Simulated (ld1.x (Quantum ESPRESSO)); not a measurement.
**U (Z = 92) TM: all-electron and pseudo phase curves**

ld1.x (Quantum ESPRESSO) 7.5 input, shortened:

```
&input
   title='U', zed=92., rel=1, dft='BP', iswitch=3,
   config='[Rn] 5f3 6d1 7s0 7p0'
 /
 &inputp
   pseudotype=2, tm=.true., lloc=1,
   nlcc=.true., new_core_ps=.true., rcore=1.05
 /
4
6S  1  0   2.00   0.00  2.60  2.60  0.0
6D  3  2   1.00   0.00  2.30  2.30  0.0
5F  4  3   3.00   0.00  1.20  1.20  0.0
6P  2  1   6.00   0.00  2.95  2.95  0.0
 &test
   configts(1)='5f3 6s2 6p6 6d1 7s0 7p0'
 /
```

The phase is arctan(r·u′/u) with u = r·R(r), unwrapped; energies in Ry, scanned from -6 to 5 Ry. A pole is an energy at which the radial function vanishes at the test radius. The pseudo phase is shifted by a multiple of π to meet the all-electron one at the reference energy, and phase errors are pseudo minus all-electron; the curves can meet again beyond the range given. Levels narrower than the energy grid can be missing from the lists of poles.

| channel | radius (bohr) | reference energy (Ry) | poles, all-electron | poles, pseudo | unbroken range about the reference energy with phases within 0.05 rad | phase error 1 Ry above the reference energy (rad) |
| --- | --- | --- | --- | --- | --- | --- |
| s | 3.19 | -4.49 | -4.45, 1.00 | -4.45, -0.61, 4.08 | below -2.5 | -0.007 |
| p | 3.19 | -2.67 | -2.51, 2.62 | -2.51, 1.65 | below -1.1 | -0.015 |
| d | 3.19 | -1.05 | -0.29 | -0.31, 4.13 | below 0.9 | -0.008 |
| f | 3.19 | -1.21 | -1.12, 2.53 | -1.12, 2.62 | below 0.1 | -0.023 |

Note: ghost state, extra bound levels that the all-electron valence spectrum of the same l lacks: p at -10.4 eV. A true bound ghost makes a file unfit for plane-wave use.

Phases in the f channel:

| E (Ry) | all-electron | pseudo |
| --- | --- | --- |
| -6.00 | 1.437 | 1.437 |
| -5.74 | 1.434 | 1.433 |
| -5.48 | 1.430 | 1.430 |
| -5.22 | 1.426 | 1.426 |
| -4.96 | 1.422 | 1.422 |
| -4.70 | 1.417 | 1.417 |
| -4.44 | 1.412 | 1.412 |
| -4.18 | 1.407 | 1.406 |
| -3.92 | 1.401 | 1.400 |
| -3.66 | 1.393 | 1.393 |
| -3.40 | 1.385 | 1.385 |
| -3.14 | 1.376 | 1.375 |
| -2.88 | 1.365 | 1.364 |
| -2.62 | 1.351 | 1.350 |
| -2.36 | 1.334 | 1.333 |
| -2.10 | 1.311 | 1.309 |
| -1.84 | 1.276 | 1.273 |
| -1.58 | 1.202 | 1.198 |
| -1.32 | 0.700 | 0.690 |
| -1.06 | -1.665 | -1.668 |
| -0.80 | -1.812 | -1.818 |
| -0.54 | -1.894 | -1.905 |
| -0.28 | -1.988 | -2.007 |
| -0.02 | -2.131 | -2.168 |
| 0.24 | -2.405 | -2.487 |
| 0.50 | -2.998 | -3.155 |
| 0.76 | -3.783 | -3.889 |
| 1.02 | -4.216 | -4.258 |
| 1.28 | -4.417 | -4.434 |
| 1.54 | -4.527 | -4.533 |
| 1.80 | -4.597 | -4.598 |
| 2.06 | -4.647 | -4.644 |
| 2.32 | -4.686 | -4.679 |
| 2.58 | -4.718 | -4.708 |
| 2.84 | -4.748 | -4.734 |
| 3.10 | -4.776 | -4.757 |
| 3.36 | -4.806 | -4.780 |
| 3.62 | -4.838 | -4.804 |
| 3.88 | -4.878 | -4.829 |
| 4.14 | -4.931 | -4.858 |
| 4.40 | -5.010 | -4.893 |
| 4.66 | -5.148 | -4.939 |
| 4.92 | -5.453 | -5.003 |

The phases are scanned on a grid, which can step over a narrow ghost, so a range of agreement may be shorter than given.

The run behind this needed 4.2 s (wall time) on one thread (processor not recorded).
